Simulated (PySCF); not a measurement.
# Input and output

Nd(CN)3 (singlet in the valence; each metal's 4f electrons, 3 of them, lie in its core potential, out of spins and levels). PySCF 2.14.0, RKS PBE0, Nd lcecp-1-TZVP with ECP49, C def2-TZVP, N def2-TZVP; non-relativistic Hamiltonian with scalar-relativistic core potentials where named; density fitting; no spin-orbit coupling. Purpose: basis and core treatment f-in-core-III/TZVP.

```python
mol = gto.M(atom='''
Nd    -0.00000     0.00000    -0.00000
C      2.40920     0.00003    -0.00000
N      3.57610     0.00005    -0.00000
C     -1.20463     2.08641     0.00000
N     -1.78809     3.09697     0.00000
C     -1.20457    -2.08644    -0.00000
N     -1.78801    -3.09702    -0.00000''',
    basis={'Nd': 'lcecp-1-TZVP', 'C': 'def2-TZVP', 'N': 'def2-TZVP'},
    ecp={'Nd': 'lcecp-1-TZVP'},
    charge=0, spin=0)
mf = dft.RKS(mol, xc='PBE0')
mf.grids.atom_grid = (75, 302)  # f atoms: unpruned, at least (60, 302)
mf = mf.density_fit()  # fitting sets: Nd AutoAux, C def2-universal-JKFIT, N def2-universal-JKFIT
mf.conv_tol = 1e-08; mf.max_cycle = 55
mf.kernel(dm0)  # dm0: free metal ions and neutral atoms
mf.nuc_grad_method().kernel()
```

Run from Python with OMP_NUM_THREADS=2; the lines above give its settings. Where DIIS fails, smearing, a level shift and second-order steps follow.
It took 30 s on 2 threads of Arm Neoverse V1, on a shared host.

Task: Where do the frontier levels lie, over both spins?

Result: HOMO -9.79 eV, LUMO -3.82 eV. The 4f levels lie in the core potential and are missing.

Task: What are the Mulliken charges and spins?

Result: 
```csv
atom,charge (e),spin (e)
Nd1,1.926,0.000
C2,-0.585,0.000
N3,-0.057,0.000
C4,-0.585,0.000
N5,-0.057,0.000
C6,-0.585,0.000
N7,-0.057,0.000
```
The spin of the 4f electrons in the core isn't counted.

Task: What forces act on the atoms (eV/Å)?

Result: 
```
Nd   0.00  0.00  0.00
C    0.91  0.00  0.00
N   -0.92  0.00  0.00
C   -0.46  0.79  0.00
N    0.46 -0.80  0.00
C   -0.46 -0.79  0.00
N    0.46  0.80  0.00
```
Forces carry noise of the integration grid, about 0.01 to 0.03 eV/Å.

The geometry was relaxed with PBE0 (Nd lcecp-1-SVP with ECP49, C def2-SVP, N def2-SVP).

An lcecp potential fixes the number of 4f electrons, so in runs with it no electron can move into or out of that shell.
